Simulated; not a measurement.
The gradient vanishes at this geometry of B2H4 (point group D2h).

```xyz
6

B     -0.3422     0.0000    -0.8048
B      0.3422     0.0000     0.8048
H     -0.5919     1.0218    -1.3918
H     -0.5919    -1.0218    -1.3918
H      0.5919     1.0218     1.3918
H      0.5919    -1.0218     1.3918
```
Charge 0, spin multiplicity 1.

Problem. Minimum or saddle, according to PBE/def2-TZVP, restricted?

Solution. First-order saddle, 662i cm⁻¹. Vibrational wavenumbers (cm⁻¹): 662i, 541, 723, 809, 896, 1022 (the lowest ones). The lowest imaginary mode moves mainly H4, H3, H6, H5. Stepping along it and relaxing lowers the energy by 74.1 kJ/mol: the network is kept, and the end is three-dimensional, 5 bonds (2 B with 3 neighbours), SMILES BB (that point against this one: B–B 1.62 against 1.75 Å; H–B–B–H torsions 90° against 0/180°), and the point group is then D2d (minimum). Another start of this set ends 23.00 kJ/mol lower than the final point (three-dimensional, 7 bonds (2 B with 4 neighbours, 2 H with 2 neighbours); C2v).
